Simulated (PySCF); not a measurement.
Cd(OH)(SiMe3), SMILES C[Si](C)([Cd][OH])C (C₃H₁₀CdOSi) (GFN2-xTB optimised geometry):

```
16

Cd    -1.542     2.299     0.000
O     -0.928     3.497    -1.512
H     -1.119     4.426    -1.661
Si    -0.796    -0.119     0.000
C      1.133    -0.119     0.000
C     -1.382    -0.888    -1.669
C     -1.370    -1.303     1.410
H      1.542    -1.093    -0.257
H      1.510     0.600    -0.725
H      1.531     0.156     0.974
H     -1.153    -0.215    -2.494
H     -2.456    -1.060    -1.672
H     -0.898    -1.840    -1.874
H     -2.451    -1.395     1.442
H     -1.039    -0.957     2.385
H     -0.961    -2.299     1.261
```

Method: PBE0/def2-TZVP, def2 effective core potentials past Kr run with PySCF.

Q: What are the frontier orbital energies and the dipole moment?

A: HOMO-2 -7.95 eV, HOMO-1 -7.19 eV, HOMO -6.72 eV, LUMO -1.92 eV, LUMO+1 -0.49 eV; dipole moment 2.71 D.

On the same geometry PBE/def2-TZVP, def2 effective core potentials past Kr (PySCF 2.14.0) gives HOMO-2 -6.70 eV, HOMO-1 -5.68 eV, HOMO -5.65 eV, LUMO -2.59 eV, LUMO+1 -1.14 eV; dipole moment 2.27 D.
